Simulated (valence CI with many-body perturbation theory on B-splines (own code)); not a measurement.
Forbidden lines of Ds LX

Computed by configuration interaction combined with many-body perturbation theory (CI+MBPT): five valence electrons over a frozen Dirac-Fock core [Kr] 4d10, a basis of 7 s, 7 p, 7 d, 7 f, 4 g, 2 h functions for each j, with the one-electron correlation potential Σ1 (screened to all orders), the two-electron term Σ2, the three-electron term Σ3, Breit, model QED; selected single and double excitations, second order for the rest, scaled by the run's own slope (own B-spline code, finite nucleus).

The last digits are not significant, and no measured levels were compared; by estimate large intervals hold to a few tenths of a per cent, small ones and those within an open d or f shell to about a per cent. Among the levels kept, up to 960 cm⁻¹ of a level comes from second order outside the variational space, and about a tenth of that is noise between levels of different J, which matters for small intervals. Only levels of the ground parity were solved; by the run's estimate the other parity begins above the list, which can be wrong where configurations are misplaced. The start configuration was taken from a lighter ion of the sequence.

Lines 51 to 100 of 120 in falling wavelength, among levels below 201.44 eV, chosen from the decays that carry over 1 % of a level's rate. Wavelengths and rates use the calculated energies. Electric multipoles are in the length gauge, E1 and E2 with the static RPA response of the core. Weak lines are less certain than strong ones. Lines between different terms over intervals too small for the method are left out, as are lines whose strength nearly cancels. Branching is blank where the lifetime is uncertain.

Levels are named by their leading jj configuration (3d3/2^4 stands for four electrons in 3d with j = 3/2), which in mixed levels can hold well under half, so a name can repeat and another be missing. Letters in brackets count levels of one name in rising energy.

```
λ vac (nm)                         Upper                       Lower  Type   A (s⁻¹)  Branch %
     38.30  (4f5/2^3 4f7/2^2) J=11/2 [a]  (4f5/2^4 4f7/2) J=11/2 [a]    M1  2.43e+05      35.7
     38.26  (4f5/2^3 4f7/2^2) J=11/2 [b]   (4f5/2^4 4f7/2) J=9/2 [b]    M1  1.54e+04          
     38.15     (4f5/2^4 4f7/2) J=7/2 [c]   (4f5/2^4 4f7/2) J=5/2 [a]    M1  2.44e+03       7.2
     38.14  (4f5/2^3 4f7/2^2) J=13/2 [a]      (4f5/2^4 4f7/2) J=13/2    M1  3.73e+05      62.6
     37.53   (4f5/2^3 4f7/2^2) J=7/2 [b]   (4f5/2^4 4f7/2) J=7/2 [b]    M1  7.97e+04      16.2
     37.21  (4f5/2^3 4f7/2^2) J=13/2 [a]  (4f5/2^4 4f7/2) J=11/2 [a]    M1  2.06e+05      34.6
     37.12   (4f5/2^3 4f7/2^2) J=5/2 [c]   (4f5/2^4 4f7/2) J=5/2 [b]    M1  5.23e+04      19.4
     37.10   (4f5/2^3 4f7/2^2) J=9/2 [b]   (4f5/2^4 4f7/2) J=7/2 [b]    M1  1.13e+05      21.0
     36.56     (4f5/2^4 4f7/2) J=7/2 [a]             (4f5/2^5) J=5/2    M1  7.37e+05     100.0
     36.49  (4f5/2^3 4f7/2^2) J=11/2 [a]   (4f5/2^4 4f7/2) J=9/2 [a]    M1  4.03e+05      59.1
     36.24     (4f5/2^4 4f7/2) J=7/2 [c]   (4f5/2^4 4f7/2) J=7/2 [a]    M1  1.53e+03       4.5
     35.76   (4f5/2^3 4f7/2^2) J=9/2 [d]   (4f5/2^4 4f7/2) J=9/2 [b]    M1  2.23e+04       4.0
     35.73  (4f5/2^3 4f7/2^2) J=15/2 [a]      (4f5/2^4 4f7/2) J=15/2    M1  5.77e+05      88.7
     35.67  (4f5/2^3 4f7/2^2) J=11/2 [c]   (4f5/2^4 4f7/2) J=9/2 [b]    M1  1.53e+05      28.5
     35.39   (4f5/2^3 4f7/2^2) J=9/2 [c]   (4f5/2^4 4f7/2) J=7/2 [b]    M1  2.25e+05      61.3
     34.81     (4f5/2^4 4f7/2) J=5/2 [a]             (4f5/2^5) J=5/2    M1  6.31e+05     100.0
     34.53   (4f5/2^3 4f7/2^2) J=3/2 [a]       (4f5/2^4 4f7/2) J=1/2    M1  5.32e+05      57.1
     34.22   (4f5/2^3 4f7/2^2) J=1/2 [a]       (4f5/2^4 4f7/2) J=1/2    M1  1.46e+05      15.0
     33.92  (4f5/2^3 4f7/2^2) J=13/2 [a]      (4f5/2^4 4f7/2) J=15/2    M1  7.04e+03       1.2
     33.79     (4f5/2^4 4f7/2) J=3/2 [a]             (4f5/2^5) J=5/2    M1  3.84e+05     100.0
     33.72   (4f5/2^3 4f7/2^2) J=5/2 [a]   (4f5/2^4 4f7/2) J=3/2 [a]    M1  4.06e+05      28.8
     33.67  (4f5/2^3 4f7/2^2) J=17/2 [a]      (4f5/2^4 4f7/2) J=15/2    M1  4.56e+05     100.0
     33.57  (4f5/2^3 4f7/2^2) J=15/2 [b]      (4f5/2^4 4f7/2) J=13/2    M1  3.03e+05      99.8
     32.77   (4f5/2^3 4f7/2^2) J=5/2 [a]   (4f5/2^4 4f7/2) J=5/2 [a]    M1  5.35e+05      38.0
     32.74   (4f5/2^3 4f7/2^2) J=9/2 [d]   (4f5/2^4 4f7/2) J=7/2 [b]    M1  7.13e+04      12.7
     32.74   (4f5/2^3 4f7/2^2) J=9/2 [a]   (4f5/2^4 4f7/2) J=7/2 [a]    M1  1.22e+06      91.9
     32.54   (4f5/2^3 4f7/2^2) J=7/2 [b]   (4f5/2^4 4f7/2) J=9/2 [a]    M1  3.80e+05      77.1
     32.41  (4f5/2^3 4f7/2^2) J=11/2 [b]      (4f5/2^4 4f7/2) J=13/2    M1  3.39e+04          
     32.37  (4f5/2^3 4f7/2^2) J=13/2 [b]      (4f5/2^4 4f7/2) J=13/2    M1  7.61e+04      22.6
     32.21   (4f5/2^3 4f7/2^2) J=9/2 [b]   (4f5/2^4 4f7/2) J=9/2 [a]    M1  2.18e+05      40.5
     32.21   (4f5/2^3 4f7/2^2) J=3/2 [a]   (4f5/2^4 4f7/2) J=3/2 [a]    M1  3.11e+05      33.4
     32.20   (4f5/2^3 4f7/2^2) J=9/2 [c]  (4f5/2^4 4f7/2) J=11/2 [a]    M1  9.65e+04      26.3
     31.95   (4f5/2^3 4f7/2^2) J=5/2 [c]   (4f5/2^4 4f7/2) J=7/2 [b]    M1  8.05e+04      29.9
     31.94   (4f5/2^3 4f7/2^2) J=1/2 [a]   (4f5/2^4 4f7/2) J=3/2 [a]    M1  8.25e+05      85.0
     31.78   (4f5/2^3 4f7/2^2) J=7/2 [a]   (4f5/2^4 4f7/2) J=5/2 [a]    M1  7.20e+05      65.3
     31.73  (4f5/2^3 4f7/2^2) J=11/2 [b]  (4f5/2^4 4f7/2) J=11/2 [a]    M1  1.64e+05          
     31.70  (4f5/2^3 4f7/2^2) J=13/2 [b]  (4f5/2^4 4f7/2) J=11/2 [a]    M1  1.77e+04       5.2
     31.57         (4f5/2^4 4f7/2) J=1/2             (4f5/2^5) J=5/2    E2  8.53e+01      18.9
     31.56  (4f5/2^3 4f7/2^2) J=13/2 [c]      (4f5/2^4 4f7/2) J=13/2    M1  3.08e+03       1.5
     31.35   (4f5/2^3 4f7/2^2) J=5/2 [a]   (4f5/2^4 4f7/2) J=7/2 [a]    M1  4.58e+05      32.5
     31.34   (4f5/2^3 4f7/2^2) J=3/2 [a]   (4f5/2^4 4f7/2) J=5/2 [a]    M1  8.00e+04       8.6
     30.92  (4f5/2^3 4f7/2^2) J=13/2 [c]  (4f5/2^4 4f7/2) J=11/2 [a]    M1  1.74e+05      84.7
     30.91   (4f5/2^3 4f7/2^2) J=9/2 [c]   (4f5/2^4 4f7/2) J=9/2 [a]    M1  1.41e+04       3.8
     30.48  (4f5/2^3 4f7/2^2) J=11/2 [b]   (4f5/2^4 4f7/2) J=9/2 [a]    M1  2.64e+04          
     30.44   (4f5/2^3 4f7/2^2) J=7/2 [a]   (4f5/2^4 4f7/2) J=7/2 [a]    M1  2.69e+05      24.4
     30.10      (4f5/2^3 4f7/2^2) J=19/2      (4f5/2^4 4f7/2) J=15/2    E2  2.17e+01       3.9
     29.99   (4f5/2^3 4f7/2^2) J=9/2 [d]  (4f5/2^4 4f7/2) J=11/2 [a]    M1  2.36e+05      42.0
     29.95     (4f5/2^4 4f7/2) J=9/2 [a]             (4f5/2^5) J=5/2    E2  5.40e+01       1.4
     29.93  (4f5/2^3 4f7/2^2) J=11/2 [c]  (4f5/2^4 4f7/2) J=11/2 [a]    M1  4.27e+04       8.0
     29.87   (4f5/2^3 4f7/2^2) J=5/2 [b]   (4f5/2^4 4f7/2) J=3/2 [a]    M1  2.01e+05      22.8
```

The calculation behind this took 5.5 min of wall time on one thread of Intel Xeon at 2.3 GHz. The host was shared, so the time is rough.
